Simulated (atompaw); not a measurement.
Building the PAW (atompaw) potential for cadmium (Cd) (PBE, scalar-relativistic).

The input file (atompaw 4.2.0.5):

```
Cd 48
GGA-PBE scalarrelativistic loggrid 1500 logderivrange -10 5 376
5 5 4 0 0 0
5 1 0
0 0 0
c
c
c
v
v
c
c
v
v
c
v
2
1.50 1.45 1.35 1.20
n
n
y
-0.35
n
custom rrkj vanderbiltortho sinc
3 0 ultrasoft
1.20
1.50
1.50
1.50
1.45
1.45
PWSCFOUT
UPFDX 0.0125d0 UPFXMIN -7.d0 UPFZMESH 48.d0
END
```

Command:

```bash
atompaw < Cd.input > Cd.log
```

The program printed (summary file):

```
Completed calculations for Cd (AE)

 Exchange-correlation type: GGA, Perdew-Burke-Ernzerhof

 Radial integration grid is logarithmic
 r0 =   1.8068677E-04 h =   8.6729650E-03   n =      1500 rmax =   8.0000000E+01

 Scalar relativistic calculation

 AEatom converged in  31 iterations
   nz     =  48.00
   delta  =       9.440055397462E-17

 All Electron Orbital energies:
  n  l      occupancy      energy
  1  0      2.0000000E+00 -1.9496084E+03
  2  0      2.0000000E+00 -2.8944148E+02
  3  0      2.0000000E+00 -5.3945769E+01
  4  0      2.0000000E+00 -7.7848357E+00
  5  0      2.0000000E+00 -4.1598267E-01
  2  1      6.0000000E+00 -2.5970791E+02
  3  1      6.0000000E+00 -4.4192559E+01
  4  1      6.0000000E+00 -4.9220187E+00
  5  1      0.0000000E+00 -8.6977204E-02
  3  2      1.0000000E+01 -2.8931796E+01
  4  2      1.0000000E+01 -8.6236561E-01

 Total energy
   Total                    :   -11189.30769433659043

 ---
 Completed calculations for Cd (SC)

 Exchange-correlation type: GGA, Perdew-Burke-Ernzerhof

 Radial integration grid is logarithmic
 r0 =   1.8068677E-04 h =   8.6729650E-03   n =      1500 rmax =   8.0000000E+01

 Scalar relativistic calculation

 SCatom converged in   1 iterations
   nz     =  48.00
   delta  =       5.146235180125E-17

 Valence Electron Orbital energies:
  n  l      occupancy      energy
   4  0      2.0000000E+00 -7.7848357E+00
   5  0      2.0000000E+00 -4.1598267E-01
   4  1      6.0000000E+00 -4.9220187E+00
   5  1      0.0000000E+00 -8.6977204E-02
   4  2      1.0000000E+01 -8.6236561E-01

 Total energy
   Total                    :   -11189.30769435321963
   Valence                  :     -606.10354306133195

 PAW parameters:
       lmax =            2
         rc =    1.5063522501550362
        irc =         1042
   rc_shape =    1.4549840025107905
    rc_vloc =    1.3574422950491132
    rc_core =    1.2022124525930526
   Vloc: Non norm-conserving form with l= 3;e=   0.0000E+00
   Projector type: RRKJ pseudization + Vanderbilt ortho.
   Sinc^2 compensation charge shape zeroed at   1.4550E+00

 Number of basis functions     6
 No.   n  nodes  l      Energy         Cp coeff         Occ
  1    4    3    0   -0.7784836E+01 -0.1086466E+02  0.2000000E+01
  2    5    4    0   -0.4159827E+00 -0.4357996E+02  0.2000000E+01
  3    4    2    1   -0.4922019E+01 -0.9556422E+00  0.6000000E+01
  4    5    3    1   -0.8697720E-01 -0.5967071E+01  0.0000000E+00
  5    4    1    2   -0.8623656E+00  0.2883296E+03  0.1000000E+02
  6  999    2    2   -0.3500000E+00  0.9359044E+02  0.0000000E+00

 Eigenvalues of overlap operator (in the basis of projectors):
    1        5.29473036E-02
    2        1.14322186E-01
    3        4.70645654E-01
    4        5.12653777E+01
    5        1.43415810E+03
    6        8.41148122E+03

 Orbital leakage outside PAW augmentation regions
   orb  is_core?  %out_of_sphere
   1 0    T          -0.00
   2 0    T          -0.00
   3 0    T           0.00
   4 0    F           3.41
   5 0    F          93.86
   2 1    T           0.00
   3 1    T           0.00
   4 1    F           7.18
   5 1    F          98.36
   3 2    T           0.00
   4 2    F          28.51

 Summary of PAW energies
   Total valence energy     :   -606.10364243357265
   Smooth energy            :     83.26680888106866
   One center               :   -689.37045131464129
   Smooth kinetic           :    113.18957932239539
   Vloc energy              :    -52.36988558488015
   Smooth exch-corr         :    -32.38532115390626
   One-center xc            :   -276.21162081442350
```

Note: ghost state, extra bound levels that the all-electron valence spectrum of the same l lacks: s at -252.0 eV. A true bound ghost makes a file unfit for plane-wave use.

The run took about 5.1 s on one core of a shared server CPU.
